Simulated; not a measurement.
Reaction (redistribution): `CN[SiH2]O` + `[F][Ge]([F])([F])[Cl]` → `CN[SiH2]Cl` + `[OH][Ge]([F])([F])[F]`

Isolated molecules relaxed with PBE0-D4/def2-TZVP; ΔE leaves out vibrations. CBS: MP2 limit from def2 TZ/QZ plus the TZ coupled-cluster correction, frozen cores. Functionals use def2-TZVPP. For Ge outer-core shells are correlated without core-valence functions, which leaves a few kJ/mol of doubt a bond. Scalar relativity is left out up to krypton. Each species was taken in one conformer, which may not be the lowest.

`CN[SiH2]O`:

```xyz
11

C     0.997    0.144    1.208
N    -0.206   -0.437    0.657
Si   -0.641   -0.435   -0.992
O    -1.381    0.912   -1.597
H     0.846    1.151    1.619
H     1.756    0.219    0.425
H     1.416   -0.483    2.001
H    -0.923   -0.612    1.343
H    -1.650   -1.498   -1.191
H     0.630   -0.653   -1.736
H    -0.843    1.692   -1.737
```

`[F][Ge]([F])([F])[Cl]`:

Cartesian coordinates in Å:
```
F 0.235 -1.652 0.404
Ge 0.037 -0.020 -0.024
F 1.493 0.783 0.320
F -0.204 0.047 -1.704
Cl -1.561 0.841 1.003
```

`CN[SiH2]Cl`:

Cartesian coordinates in Å:
```
C -0.729 1.121 -0.452
N 0.324 0.134 -0.583
Si 0.741 -0.970 0.637
Cl -0.686 -2.427 1.017
H -1.712 0.747 -0.761
H -0.499 2.015 -1.038
H -0.808 1.431 0.593
H 0.513 -0.130 -1.538
H 1.965 -1.683 0.212
H 0.890 -0.238 1.913
```

`[OH][Ge]([F])([F])[F]`:

```xyz
6

O     0.672   -0.818    0.917
Ge   -0.285    0.201   -0.099
F    -1.739    0.530    0.707
F     0.481    1.680   -0.456
F    -0.647   -0.522   -1.599
H     1.517   -1.070    0.531
```

Problem. Is it downhill or uphill in electronic energy at CCSD(T)/CBS, and by how much? (Best estimate.)

Solution. Computed: Uphill: ΔE = +14.4 kJ/mol.

Problem. What do these levels give: BLYP-D4, r2SCAN0-D4, CCSD/def2-SVP, CCSD(T)/def2-TZVPP, SCS-MP2/def2-QZVPP, MP2/CBS(def2)? (Best estimate.)

Solution. The calculation gave: BLYP-D4 19.1, r2SCAN0-D4 16.1, CCSD/def2-SVP 8.7, CCSD(T)/def2-TZVPP 14.7, SCS-MP2/def2-QZVPP 13.5, MP2/CBS(def2) 12.9 kJ/mol.

Largest T1 diagnostic among the species: 0.012.

At CCSD(T), def2-SVP lies −5.5 kJ/mol from the extrapolated value and def2-TZVPP +0.3 kJ/mol. Leaving LDA and LC-ωPBE aside and taking each functional with its dispersion term where it has one, the values, not all of them listed here, spread over 5.7 kJ/mol, from PBE-QIDH to B97M-V.

Wall-clock times of runs on species here (5 to 11 atoms): BLYP-D4/def2-TZVPP single point (4 runs), 1.2 to 2.6 s each; PBE0-D4/def2-TZVPP single point (4 runs), 1.8 to 3.6 s each; r2SCAN0-D4/def2-TZVPP single point (4 runs), 3 to 6.5 s each; B97M-V/def2-TZVPP single point (4 runs), 3.7 to 11 s each; PBE0-D4/def2-TZVP relaxation (4 runs), 14 to 34 s each; PBE0-D4/def2-TZVP vibrational analysis (4 runs), 59 s to 2.5 min each. They ran on 2 to 4 threads of Arm Neoverse V1 or Arm Neoverse V2 (where recorded). Some hosts were shared with other jobs. The program was a development build.
